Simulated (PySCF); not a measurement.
# Orbital picture of CdAt⁺

LC-ωPBE at R = 2.670 Å; Cd def2-SVP with ECP28, At def2-SVP with ECP60; scalar-relativistic core potentials (PySCF 2.14). State: ¹Σ⁺ (singlet), closed shell. Only the outer orbitals are listed, counted within each symmetry, core potentials removing the inner ones.

| orbital | occ. | ε (eV) | on Cd (%) | main shells (%) |
| --- | --- | --- | --- | --- |
| 4π | 2 | -25.17 | 100 | 100 Cd d |
| 4π | 2 | -25.17 | 100 | 100 Cd d |
| 7σ | 2 | -25.15 | 95 | 95 Cd d |
| 2δ | 2 | -25.06 | 100 | 100 Cd d |
| 2δ | 2 | -25.06 | 100 | 100 Cd d |
| 8σ | 2 | -16.87 | 47 | 50 At p, 42 Cd s |
| 5π | 2 | -14.73 | 4 | 96 At p |
| 5π | 2 | -14.73 | 4 | 96 At p |
| 9σ | 0 | -7.91 | 71 | 53 Cd s, 29 At p, 18 Cd p |
| 6π | 0 | -4.08 | 96 | 96 Cd p |
| 6π | 0 | -4.08 | 96 | 96 Cd p |

Task: Which are the highest filled and the lowest empty level, where do they sit, and how wide is the gap?

Result: Highest filled 5π at -14.73 eV (in %: 96 At p); lowest empty 9σ at -7.91 eV (in %: 53 Cd s, 29 At p, 18 Cd p); the gap at LC-ωPBE is 6.82 eV.

The bond order (Mayer) is 1.30. The ⟨S²⟩ is 0.000 and the charge on Cd (Mulliken, basis-dependent) is 0.89. The charge on Cd (Löwdin, basis-dependent) is 0.73. The dipole moment (positive dipole points towards At; it is taken about the centre of mass and depends on that origin) is -7.84 D.

These are scalar-relativistic numbers at best; spin–orbit coupling would shift them, the dissociation energy most.
